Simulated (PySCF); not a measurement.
C3H10F2N2Si.
SMILES: `N(C)[Si@@H](CC(F)F)N`

Computed with PySCF, TDDFT CAM-B3LYP/def2-SVPD, vertical, gas phase, core orbitals frozen in the response. The structure is a single GFN2-xTB conformer in the gas phase; no vibrational or solvent corrections. Torsions of this conformer, `[CH3:1][NH:2][Si@H:3]([NH2:4])[CH2:5][CH:6]([F:7])[F:8]`: C1–N2–Si3–N4 -75°, N2–Si3–C5–C6 48°, Si3–C5–C6–F7 -71°, H–N4–Si3–N2 -177°, H–N4–Si3–N2 44°.

Task: What does the calculation give for the low-lying excited states?

Result: 

| state | E (eV) | E (kJ/mol) | λ (nm) | f | main configurations (H = HOMO, L = LUMO) |
| --- | --- | --- | --- | --- | --- |
| S1 | 6.15 | 593 | 201.7 | 0.0029 | H→L (65%), H→L+1 (26%) |
| S2 | 6.59 | 636 | 188.1 | 0.025 | H-1→L (81%) |
| S3 | 6.94 | 670 | 178.6 | 0.022 | H→L+2 (74%), H→L (9%) |
| S4 | 7.23 | 698 | 171.4 | 0.022 | H→L+1 (43%), H→L (22%), H→L+2 (10%) |
| S5 | 7.45 | 719 | 166.4 | 0.011 | H-1→L+1 (65%), H-1→L+4 (15%) |
| S6 | 7.52 | 725 | 165.0 | 0.040 | H→L+3 (39%), H→L+1 (19%), H→L+4 (19%) |
| S7 | 7.66 | 739 | 161.9 | 0.0052 | H→L+4 (63%), H→L+5 (19%) |
| S8 | 7.99 | 771 | 155.1 | 0.037 | H-1→L+2 (59%), H-1→L+4 (12%), H-1→L+8 (9%) |

Triplets (Tamm–Dancoff): T1 5.95 eV, H→L (55%), H→L+1 (27%); T2 6.22 eV, H-1→L (75%), H-1→L+2 (11%); T3 6.64 eV, H→L+2 (56%), H→L (20%).

The lowest singlet lies at 6.15 eV (202 nm, ultraviolet) and is very weak; its leading configuration is HOMO→LUMO (65%). The strongest level in the table is S6 at 7.52 eV (165 nm, f = 0.040). Löwdin shares by element: HOMO nitrogen 60% or more, carbon 12% or more, silicon 8%, hydrogen 5% or more; LUMO hydrogen 23% or more, silicon 22%, carbon 13% or more (atoms not listed hold the other 42%). Orbital energies (eV): HOMO-3 -11.10, HOMO-2 -10.75, HOMO-1 -8.93, HOMO -8.25, LUMO 1.01, LUMO+1 1.55, LUMO+2 1.81. Weighted by f, the mean energy of these states is 7.34 eV. Of the 8 states listed, 6 reach f = 0.01 and none stays under 0.0005. Only the lowest 8 singlets were computed, as vertical energies without vibronic structure.

Time: 2.1 min wall (with the writing of density and orbital grids); peak memory 1.2 GiB. Hardware: an Arm Neoverse N1 with one thread, no GPU (shared host).
